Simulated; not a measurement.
KC₄, relaxed as a doublet with UKS r2SCAN-D4/def2-SVP, starting from the GFN1-xTB geometry. Force threshold 0.02 eV/Å.

Another isomer (doublet) lies 1.10 eV lower at PBE0-D4/def2-TZVP; other spin states weren't run for this one.

Start:

| atom | x (Å) | y (Å) | z (Å) |
| --- | --- | --- | --- |
| K1 | -0.218 | 0.784 | 2.334 |
| C2 | -0.118 | -0.747 | -1.026 |
| C3 | -0.522 | -0.675 | 0.361 |
| C4 | 0.240 | 0.408 | -0.091 |
| C5 | 0.617 | 0.230 | -1.578 |

| step | energy (eV) | largest force component (eV/Å) | SCF passes |
| --- | --- | --- | --- |
| 1 | -20456.3171 | 2.620 | 39 |
| 2 | -20456.6176 | 1.027 | 41 |
| 3 (rejected) | -20456.5254 | 3.154 | 45 |
| 4 | -20456.7049 | 0.718 | 44 |
| 5 (rejected) | -20456.6953 | 1.312 | 42 |
| 6 | -20456.7216 | 0.414 | 40 |
| 7 | -20456.7264 | 0.075 | 42 |
| 8 | -20456.7272 | 0.073 | 43 |
| 9 | -20456.7280 | 0.017 | 42 |

Force components are those of the run's own axes.

End:

Cartesian coordinates in Å:
```
K -0.278 0.805 2.517
C -0.158 -0.757 -0.983
C -0.515 -0.692 0.376
C 0.317 0.400 -0.248
C 0.634 0.244 -1.662
```

By distances, no bond broke or formed. The bond that changes most is K1–C4, from 2.50 to 2.86 Å (atoms count from 1).

No frequencies were taken in this run, so the end may be a saddle point.

Hardware: 2 threads of Arm Neoverse V2 on a shared host. Wall time 44 s.
